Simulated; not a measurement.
Correlation energies from several functionals, in hartree. Species: Lr3+ [Rn] 5f14; U74+ [Ar]; Fr [Rn] 7s1; As [Ar] 3d10 4s2 4p3; Sn2+ [Kr] 4d10 5s2. All-electron calculation, non-relativistic Kohn-Sham, PBE, spin-polarised, spherical densities, point nucleus. Program: a radial shooting solver on a logarithmic mesh with Libxc functionals. Every spin shell is full or empty, so the densities are truly spherical. Functionals are evaluated on that one density, not self-consistently.

[
 {"functional": "PW92", "Lr3+": "-10.980", "U74+": "-2.4739", "Fr": "-9.0781", "As": "-2.9270", "Sn2+": "-4.6736"},
 {"functional": "PZ", "Lr3+": "-10.994", "U74+": "-2.4846", "Fr": "-9.0887", "As": "-2.9214", "Sn2+": "-4.6721"},
 {"functional": "Wigner", "Lr3+": "-5.4642", "U74+": "-1.0056", "Fr": "-4.6666", "As": "-1.6709", "Sn2+": "-2.5802"},
 {"functional": "PBE", "Lr3+": "-6.6199", "U74+": "-0.91071", "Fr": "-5.3686", "As": "-1.5581", "Sn2+": "-2.5972"},
 {"functional": "LYP", "Lr3+": "-5.6298", "U74+": "-0.96264", "Fr": "-4.7038", "As": "-1.5567", "Sn2+": "-2.4754"},
 {"functional": "AM05", "Lr3+": "-10.408", "U74+": "-2.2659", "Fr": "-8.5643", "As": "-2.7020", "Sn2+": "-4.3544"},
 {"functional": "TPSS", "Lr3+": "-6.6163", "U74+": "-0.91627", "Fr": "-5.3647", "As": "-1.5608", "Sn2+": "-2.5999"},
 {"functional": "revTPSS", "Lr3+": "-6.6601", "U74+": "-0.92438", "Fr": "-5.4103", "As": "-1.5859", "Sn2+": "-2.6302"}
]

Time and hardware: 5 timed runs behind this took 0.13 to 0.38 s of wall time each (median 0.24 s), on one thread (processor not recorded).
